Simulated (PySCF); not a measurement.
A series of derivatives of CC[SiH2]S[SiH3]

Parent skeleton `[CH3:1][CH2:2][SiH2:3][S:4][SiH3:5]`; one hydrogen on atom 3 is replaced by X. Hydrogens on one atom are averaged.

[PySCF 2.14: geometry from GFN2-xTB; NMR shieldings at PBE0/pcSseg-1/GIAO; rapidly exchanging positions averaged; in vacuum; non-relativistic; one computed conformer]

Chemical shifts δ = σref − σ; TMS for ¹³C and ²⁹Si and ¹H; CS2 for ³³S, all at this level.

Parent (X = H): C1 10.2, C2 10.1, Si3 -22.1, S4 -336.1, Si5 -58.9, H(C1) 1.16, H(C2) 1.19, H(Si3) 4.69, H(Si5) 4.62 ppm. Effects are Δδ = δ(X) − δ(H), positive for deshielding.

Problem. Give Δδ (ppm) for X = CCl3, isopropenyl, CH2F, COCH3, PH2, CF3, OH, N(SiH3)2, iPr.

Solution. 
```tsv
X	SMILES	C1	C2	Si3	S4	Si5	H(C1)	H(C2)	H(Si3)	H(Si5)
CCl3	CC[Si@@H](S[SiH3])C(Cl)(Cl)Cl	-1.7	+1.1	+36.1	+29.4	+5.5	+0.03	+0.10	+0.35	+0.28
isopropenyl	C=C(C)[Si@H](CC)S[SiH3]	-0.6	+4.3	+17.5	+35.5	-1.2	-0.07	-0.09	+0.23	-0.09
CH2F	CC[Si@@H](CF)S[SiH3]	-0.7	-1.4	+22.0	+11.2	+2.3	+0.08	-0.46	+0.37	+0.09
COCH3	CC[Si@@H](S[SiH3])C(C)=O	+1.4	+1.3	+6.8	-2.3	+0.5	+0.20	-0.01	+0.22	+0.30
PH2	CC[Si@@H](P)S[SiH3]	+0.0	+3.9	+27.7	+25.1	-6.4	+0.04	-0.29	+0.76	+0.06
CF3	CC[Si@@H](S[SiH3])C(F)(F)F	-0.4	+0.9	+14.7	+4.0	+5.1	+0.08	+0.08	+0.21	+0.15
OH	CC[Si@@H](O)S[SiH3]	-1.9	+6.0	+24.5	+48.5	-6.5	+0.07	-0.38	+0.94	-0.08
N(SiH3)2	CC[Si@@H](S[SiH3])N([SiH3])[SiH3]	-0.6	+3.4	+25.2	+76.6	-4.9	-0.03	-0.03	+0.58	+0.05
iPr	CC[Si@@H](S[SiH3])C(C)C	-1.1	+1.1	+33.0	+2.2	-1.3	-0.13	-0.29	+0.16	+0.01
```

Problem. Which position responds most, and to which substituents?

Solution. S4: from -2.3 ppm with COCH3 to +76.6 ppm with N(SiH3)2.

Timing: 10 timed runs behind this (PBE0/pcSseg-1 NMR shielding; inputs of 15 to 24 atoms) took 52 s to 4 min of wall time each (median 64 s), on one thread of various Arm Neoverse and Intel Xeon processors. The hosts were shared, so the times are rough.
